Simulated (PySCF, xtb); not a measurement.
B(Br)(vinyl)(NH2) (C2H5BBrN), SMILES C=CB(N)Br. The values are those of a single conformer.

Harmonic wavenumbers (cm⁻¹) from GFN2-xTB (xtb) at its own minimum, in rising order: 42, 180, 277, 300, 345, 520, 581, 618, 631, 805, 926, 1021, 1031, 1039, 1305, 1367, 1425, 1527, 1662, 3029, 3082, 3101, 3484, 3526.

Question: What does PBE0-D3(BJ)/def2-SVP in PySCF give at its own minimum? (An estimate is asked for; the answer gives what the named calculation found.)

Answer: 79, 189, 271, 310, 409, 523, 582, 613, 674, 831, 987, 1026, 1050, 1086, 1294, 1380, 1444, 1594, 1700, 3142, 3177, 3238, 3629, 3741. Paired by order, the mean absolute difference is 49 cm⁻¹ and the zero-point energies are 45.5 and 47.1 kcal/mol.
